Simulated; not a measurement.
Reactions of CH6Cl2Si2, SMILES `C[Si]([SiH3])(Cl)Cl`.

Gas-phase electronic energies from the program, PBE0-D4/def2-TZVP geometries. CCSD(T)/CBS adds triple-zeta CCSD(T) − MP2 to the extrapolated MP2 energy (def2 sets, frozen cores). This one scheme is used for every species. Functionals use def2-TZVPP. For Ge outer-core shells are correlated without core-valence functions, which leaves a few kJ/mol of doubt a bond. Scalar relativity is left out up to krypton. One conformer a species, not always the lowest.

```csv
reaction,ωB97X-V (kJ/mol),MP2/CBS(def2) (kJ/mol)
`C[Si]([SiH3])(Cl)Cl` + `OB(Cl)Cl` → `[SiH3]OB(Cl)Cl` + `C[SiH](Cl)Cl`,-86,-95
`C[Si]([SiH3])(Cl)Cl` + `[OH][GeH2][O][SiH3]` → `[SiH3][O][GeH2][O][SiH3]` + `C[SiH](Cl)Cl`,-98,-106
`C[Si]([SiH3])(Cl)Cl` + `C[SiH2]BN` → `NB[SiH2][SiH3]` + `C[Si](C)(Cl)Cl`,-27,-27
`C[Si]([SiH3])(Cl)Cl` + `C[Si](O)(S)Cl` → `C[Si](O)([SiH3])S` + `C[Si](Cl)(Cl)Cl`,16,16
`C[Si]([SiH3])(Cl)Cl` + `CS[SiH2]O` → `CS[SiH2]O[SiH3]` + `C[SiH](Cl)Cl`,-102,-110
`C[Si]([SiH3])(Cl)Cl` + `B[SiH2]N` → `B[SiH2]N[SiH3]` + `C[SiH](Cl)Cl`,-53,-61
`C[Si]([SiH3])(Cl)Cl` + `CC(C)=N` → `CC(=N)C[SiH3]` + `C[SiH](Cl)Cl`,5,-2
`C[Si]([SiH3])(Cl)Cl` + phenol → `C[Si](Cl)(Cl)c1ccccc1` + silanol,-143,-176
`C[Si]([SiH3])(Cl)Cl` + acetylene → `C#C[Si](C)(Cl)Cl` + SiH₄,-39,-49
`C[Si]([SiH3])(Cl)Cl` + `C[SiH](O)O` → `C[Si](O)(O)[SiH3]` + `C[SiH](Cl)Cl`,15,19
```

Task: Give the CCSD(T)/CBS values in the same order. (An estimate is asked.)

Result: the program gave: -89, -101, -27, 16, -105, -55, 3, -158, -41, 16 kJ/mol.

Largest T1 diagnostic: 0.014, for `NB[SiH2][SiH3]`.

Wall-clock times of runs on species here (4 to 18 atoms): PBE0-D4/def2-TZVPP single point (26 runs), 0.4 to 7 s each on 2 to 8 threads, plus one NVIDIA H100 GPU for 3 of the runs; PBE0-D4/def2-TZVP vibrational analysis (18 runs), 6 s to 4.8 min each on 2 to 8 threads, plus one NVIDIA H100 GPU for one of the runs. They ran on various AMD EPYC, Arm Neoverse and Intel Xeon processors (where recorded). Some hosts and some GPUs were shared, and the program was a development build.
